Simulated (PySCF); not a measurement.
A geometry optimisation on `C[NH+](C)[GaH3-]`.

Computed with PBE0-D3(BJ)/def2-SVP geometry optimisation, gas phase (PySCF 2.14.0). Start geometry: UFF. A driver script takes a list of jobs; this job's settings line and coordinates (Å) are shown.

Input:
```
{"job": {"xc": "PBE0", "basis": "def2-SVP", "d3": "d3bj", "grid": 1, "maxiter": 30, "shake": 0.03, "kind": "geom"}, "charge": 0, "multiplicity": 1}
C     -0.493670     1.171280    -0.688330
N     -0.256410     0.152330     0.232410
C     -1.126470    -1.021470    -0.064550
Ga     1.732640    -0.281850     0.120090
H     -1.634250     1.516310    -0.648270
H     -0.359030     0.952890    -1.756480
H      0.083170     2.142270    -0.466730
H     -0.400700     0.513370     1.194600
H     -0.847320    -1.804000     0.752260
H     -0.883960    -1.409240    -1.034170
H     -2.172080    -0.773350     0.083410
H      1.980030    -1.452250     1.210630
H      2.434960     1.042710     0.439660
H      1.923650    -0.792810    -1.336290
```

Output:
```
step   0  E = -2061.04075634  max force = 0.093455
step   1  E = -2061.06213080  max force = 0.014580
step   2  E = -2061.06378823  max force = 0.003829
step   3  E = -2061.06392193  max force = 0.001217
step   4  E = -2061.06393827  max force = 0.000681
step   5  E = -2061.06394511  max force = 0.000324
optimisation converged
```

Energies in Eh; «max force» is the largest Cartesian gradient component in Eh/bohr.

Q: How much energy does the optimisation release, in kJ/mol?

A: E(step 0) − E(last step) = 0.023189 Eh, which is 60.9 kJ/mol.

Summary of the converged run: final energy -2061.06395 Eh after 5 steps; dipole 5.07 D.

Q: Give the final coordinates.

A: 0.067 Å rms from the input after alignment:
```
atom  x, y, z in Å
C1    -0.5678    1.2556   -0.7042
N2    -0.2484    0.1598    0.2093
C3    -1.0793   -1.0223   -0.0079
Ga4    1.8306   -0.3376    0.1184
H5    -1.6314    1.5446   -0.6458
H6    -0.3423    0.9395   -1.7327
H7     0.0615    2.1242   -0.4695
H8    -0.3791    0.4832    1.1685
H9    -0.8116   -1.7984    0.7211
H10   -0.8804   -1.4179   -1.0142
H11   -2.1555   -0.7920    0.0766
H12    1.8641   -1.4535    1.2442
H13    2.4387    1.0839    0.4678
H14    1.8814   -0.8128   -1.3933
```

Q: Estimate the wall time. Hardware: one thread, Arm Neoverse V1 (aarch64), shared host with 32 logical CPUs at a one-minute load of 20. And the peak memory of the process?

A: About 39 s, with 0.53 GiB resident at the peak, the Python interpreter and its libraries included.
Labels such as C1 count atoms from 1, the log's own numbers from 0.
